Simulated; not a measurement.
Reaction (cleavage of the Si–B bond): `OB[SiH2][ZnH]` + HCl → `Cl[SiH2][ZnH]` + `BO`

Gas-phase electronic energies from the program, PBE0-D4/def2-TZVP geometries. CCSD(T)/CBS adds triple-zeta CCSD(T) − MP2 to the extrapolated MP2 energy (def2 sets, frozen cores). This one scheme is used for every species. Functionals use def2-TZVPP. Scalar relativity is left out up to krypton. Each species was taken in one conformer, which may not be the lowest.

`OB[SiH2][ZnH]`:

Cartesian coordinates in Å:
```
O 1.583 -0.701 1.313
B 1.168 -0.474 0.044
Si -0.219 0.942 -0.312
Zn -2.383 -0.055 -0.317
H 2.215 -1.422 1.386
H 1.596 -1.169 -0.846
H 0.020 1.557 -1.652
H -0.184 2.041 0.700
H -3.795 -0.717 -0.316
```

HCl:

Z-matrix (Å, degrees):
```
Cl
H 1 1.279
```

`Cl[SiH2][ZnH]`:

```xyz
6

Cl   -1.828   -0.900    1.111
Si    0.134   -0.421    0.605
Zn    0.089    0.955   -1.342
H     0.726    0.231    1.806
H     0.847   -1.716    0.430
H     0.032    1.851   -2.609
```

`BO`:

Z-matrix (Å, degrees):
```
B
O 1 1.348
H 1 1.196 2 116.8
H 1 1.202 2 120.7 3 -180.0
H 2 0.961 1 113.5 3 180.0
```

CCSD(T)/CBS gives -102.8 kJ/mol.

Q: Another level gave -94.7 kJ/mol. Which?
A. PBE-QIDH/def2-TZVPP
B. ωB97M-V/def2-TZVPP
C. r2SCAN/def2-TZVPP
D. PBE0-D4/def2-TZVPP

A: D. PBE0-D4 -94.7, PBE-QIDH -103.0, r2SCAN -99.0, ωB97M-V -107.3 kJ/mol.

Largest T1 diagnostic among the species: 0.016.

In def2-TZVPP, CCSD(T) changes the Hartree–Fock value by +27.9 kJ/mol (the triples alone add +3.3 kJ/mol) and MP2 by +18.6 kJ/mol. At CCSD(T), def2-SVP lies +14.1 kJ/mol from the extrapolated value and def2-TZVPP +4.9 kJ/mol. From r2SCAN to r2SCAN0 (25 % exact exchange), in def2-TZVPP and without D4, ΔE moves by −3.9 kJ/mol.

CCSD(T)/CBS has its own doubt, a few kJ/mol, so smaller differences from it don't rank the levels.

Wall times of runs on species here (2 to 9 atoms): CCSD(T)/def2-SVP single point (2 runs), 0.1 to 0.3 s each on 2 threads; PBE0-D4/def2-TZVPP single point (4 runs), 0.2 to 2.9 s each on 2 to 4 threads; wB97M-V/def2-TZVPP single point (4 runs), 0.8 to 11 s each on 2 to 4 threads; PBE0-D4/def2-TZVP vibrational analysis (4 runs), 1.5 s to 1.8 min each on 2 to 4 threads. They ran on AMD EPYC 7B13 or Arm Neoverse V1 (where recorded). Some hosts were shared, and the program was a development build.
